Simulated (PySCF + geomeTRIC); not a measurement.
[Zr(CH3)2(N(CH3)2)2] (charge 0, multiplicity 1), TPSS-D3(BJ)/def2-SVP (PySCF + geomeTRIC). The run hit its time limit unfinished.

```python
import json, numpy as np
from pyscf import gto, dft
from fastk import lowrank_exchange
atoms = """
Zr     0.028693     0.211512    -0.150686
C     -1.254530    -1.267843     0.933667
H     -1.648678    -0.875686     1.888093
H     -0.730814    -2.209166     1.176152
H     -2.130649    -1.541003     0.315391
C      2.044632     0.275938     0.820545
H      2.000079     0.298068     1.923564
H      2.592745     1.184259     0.505836
H      2.679125    -0.587293     0.551784
N      0.136393    -0.314497    -2.115749
C      0.645770    -1.664260    -2.264633
C      1.063685     0.636283    -2.709688
H      0.734133    -1.936348    -3.330878
H      1.658292    -1.793512    -1.813393
H     -0.049794    -2.372396    -1.796161
H      2.102226     0.519301    -2.317613
H      1.118499     0.499926    -3.804152
H      0.713767     1.660390    -2.507907
N     -0.775019     2.083034    -0.136583
C     -0.842368     2.610574     1.212718
C     -2.116271     1.922273    -0.676895
H     -1.305787     3.612473     1.221115
H     -1.448544     1.968533     1.895223
H      0.172600     2.708997     1.618781
H     -2.775582     1.320783    -0.006736
H     -2.606044     2.903007    -0.810073
H     -2.055738     1.431756    -1.660714
"""
def scf(charge, spin, dm0=None):
    mol = gto.M(atom=atoms, basis='def2-svp', ecp={'Zr': 'def2-svp'}, charge=charge, spin=spin, verbose=3, max_memory=10080)
    mf = dft.KS(mol, xc='tpss').density_fit(auxbasis="def2-universal-jkfit")
    mf.disp = 'd3bj'
    mf.grids.level = 3
    mf.conv_tol = 1e-8
    mf.max_cycle = 120
    mf.level_shift = 0.25
    mf.kernel(dm0)
    if not mf.converged:
        mf = mf.newton().run(mf.mo_coeff, mf.mo_occ).undo_soscf()
    return mf
mf = scf(0, 0)
from pyscf.geomopt.geometric_solver import kernel as optimize
path = []
done, mol = optimize(mf, maxsteps=120, assert_convergence=False, callback=lambda env: path.append((env["energy"], bool(env["g_scanner"].converged))))
res = dict(converged=bool(done and path[-1][1]), energy=path[-1][0], path=[e for e, c in path], xyz=mol.atom_coords(unit="Angstrom").tolist(), nao=mol.nao)
json.dump(res, open("result.json", "w"))
```

The last lines of the output:

```
Step   44 : Displace = 2.016e-02/4.572e-02 (rms/max) Trust = 3.000e-01 (=) Grad = 3.801e-04/1.118e-03 (rms/max) E (change) = -395.9178253717 (-1.363e-05) Quality = 1.331
Step   45 : Displace = 1.956e-02/4.283e-02 (rms/max) Trust = 3.000e-01 (=) Grad = 3.502e-04/1.128e-03 (rms/max) E (change) = -395.9178404143 (-1.504e-05) Quality = 1.268
Step   46 : Displace = 1.936e-02/4.380e-02 (rms/max) Trust = 3.000e-01 (=) Grad = 3.330e-04/1.178e-03 (rms/max) E (change) = -395.9178522580 (-1.184e-05) Quality = 1.257
Step   47 : Displace = 1.220e-02/2.518e-02 (rms/max) Trust = 3.000e-01 (=) Grad = 3.613e-04/1.107e-03 (rms/max) E (change) = -395.9178610505 (-8.793e-06) Quality = 1.173
Step   48 : Displace = 1.004e-02/2.150e-02 (rms/max) Trust = 3.000e-01 (=) Grad = 3.904e-04/1.099e-03 (rms/max) E (change) = -395.9178703227 (-9.272e-06) Quality = 1.265
Step   49 : Displace = 1.393e-02/2.950e-02 (rms/max) Trust = 3.000e-01 (=) Grad = 3.963e-04/1.175e-03 (rms/max) E (change) = -395.9178822111 (-1.189e-05) Quality = 1.247
Step   50 : Displace = 1.841e-02/3.977e-02 (rms/max) Trust = 3.000e-01 (=) Grad = 4.314e-04/1.401e-03 (rms/max) E (change) = -395.9178954970 (-1.329e-05) Quality = 1.167
Step   51 : Displace = 2.251e-02/5.178e-02 (rms/max) Trust = 3.000e-01 (=) Grad = 4.680e-04/1.596e-03 (rms/max) E (change) = -395.9179087888 (-1.329e-05) Quality = 1.194
Step   52 : Displace = 4.172e-02/9.413e-02 (rms/max) Trust = 3.000e-01 (=) Grad = 6.242e-04/1.886e-03 (rms/max) E (change) = -395.9179281788 (-1.939e-05) Quality = 1.169
Step   53 : Displace = 9.227e-02/2.085e-01 (rms/max) Trust = 3.000e-01 (=) Grad = 1.181e-03/2.664e-03 (rms/max) E (change) = -395.9179772188 (-4.904e-05) Quality = 1.257
Step   54 : Displace = 9.458e-02/2.094e-01 (rms/max) Trust = 3.000e-01 (=) Grad = 1.764e-03/4.085e-03 (rms/max) E (change) = -395.9180584470 (-8.123e-05) Quality = 1.290
Step   55 : Displace = 3.974e-02/7.908e-02 (rms/max) Trust = 3.000e-01 (=) Grad = 1.795e-03/4.211e-03 (rms/max) E (change) = -395.9181659795 (-1.075e-04) Quality = 0.954
Step   56 : Displace = 2.848e-01/6.441e-01 (rms/max) Trust = 3.000e-01 (=) Grad = 1.945e-02/7.553e-02 (rms/max) E (change) = -395.9045952343 (+1.357e-02) Quality = -17.459
Step   57 : Displace = 1.331e-01/2.953e-01 (rms/max) Trust = 1.424e-01 (x) Grad = 5.548e-03/1.913e-02 (rms/max) E (change) = -395.9172322256 (+9.338e-04) Quality = -1.825
```
